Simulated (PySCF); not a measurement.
# Removing the step error of a finite difference

System: C2H7ClSi2 (SMILES [SiH3]/C=C/[SiH2]Cl), singlet, at a GFN2-xTB geometry. Level: PySCF with PBE/6-31G, polarisability. Sums are taken with unrounded values, so a last digit can differ.

Second differences of the energy in a field along z gave a polarisability along z of 58.640 bohr³ at step 0.005 and 58.716 bohr³ at step 0.02 (atomic units).

Q: Extrapolate to zero step.

A: The leading error of a symmetric difference goes as h², so A(h) = A0 + c h². Then c = (58.716 - (58.640))/(0.02² - 0.005²) = 202 (atomic units) and A0 = 58.640 - c × 0.005² = 58.635 bohr³. The analytic value from the same program and level is 58.635 bohr³: the smaller step missed it by 0.005, the extrapolation by 0.000.
